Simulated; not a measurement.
`[CH3][In]([F])[I]` + HCl → `[CH3][In]([F])[Cl]` + HI at 500 K and 1 bar (ligand exchange at the In–I bond).

Calculated with an electronic-structure code (gas phase, PBE0-D4/def2-TZVP geometries, no zero-point term in ΔE). CCSD(T)/CBS is the MP2 limit (def2-TZVPP, def2-QZVPP) plus CCSD(T) − MP2 in def2-TZVPP, frozen cores. This one scheme is used for every species. def2 core potentials past Kr. For I, In outer-core shells are correlated without core-valence functions, which leaves a few kJ/mol of doubt a bond.

```
             species  CCSD(T)/CBS energy (Eh)  H − E (kJ/mol)  S (J/(mol·K))
 `[CH3][In]([F])[I]`               -626.99744           140.8          438.6
                 HCl               -460.38127            32.5          201.9
`[CH3][In]([F])[Cl]`               -789.33016           141.3          417.7
                  HI               -298.03592            28.6          221.6
```

H − E and S are ideal-gas, rigid-rotor, harmonic terms from PBE0-D4/def2-TZVP, for one conformer and one mirror image of each species. 1 Eh = 2625.50 kJ/mol, R = 8.31446 J/(mol·K).

Problem. By hand: ΔE, ΔH, ΔS and ΔG.

Solution. ΔE = (-789.33016) + (-298.03592) − (-626.99744) − (-460.38127) = 0.01263 Eh = 33.2 kJ/mol. Δ(H − E) = 141.3 + 28.6 − 140.8 − 32.5 = -3.4, so ΔH = 29.8 kJ/mol. ΔS = 417.7 + 221.6 − 438.6 − 201.9 = -1.2 J/(mol·K). ΔG = 29.8 − 500 × (-1.2)/1000 = 30.4 kJ/mol.

Problem. By hand: the equilibrium constant, and the temperature at which ΔG would vanish if ΔH and ΔS stayed fixed.

Solution. log₁₀ K = −ΔG/(RT ln 10) = -3.2. ΔH and −TΔS have one sign here, so there is no such temperature.

The number of gas molecules stays the same, so ΔS is small and ΔH decides. A doubt of 5 kJ/mol in ΔE shifts log₁₀ K by 0.5 here. Other conformers and mirror images would add mixing entropy, several J/(mol·K) or more a flexible species. Modes under 60 cm⁻¹, often nearly free rotors, make the harmonic entropy too high. These are equilibria of isolated gas molecules and say nothing of rates. Largest T1 diagnostic: 0.014 (customary marks: 0.02 for closed shells, 0.045 for open ones).

ΔS is within the doubt of such terms, so its sign, and with it that verdict, could turn.

Wall times of runs on species here (2 to 7 atoms): PBE0-D4/def2-TZVPP single point (4 runs), 0.2 to 2.7 s each on 2 to 4 threads; CCSD(T)/def2-QZVPP single point (2 runs), 0.95 to 2.6 s each on 2 threads; PBE0-D4/def2-TZVP relaxation (4 runs), 0.65 to 29 s each on 2 to 4 threads; MP2/def2-QZVPP single point (2 runs), 11 to 13 s each on 4 threads; CCSD(T)/def2-TZVPP single point (4 runs), 0.25 s to 2.8 min each on 2 to 4 threads; PBE0-D4/def2-TZVP vibrational analysis (4 runs), 1.5 s to 1.7 min each on 2 to 4 threads. The processor wasn't recorded. The program was a development build.
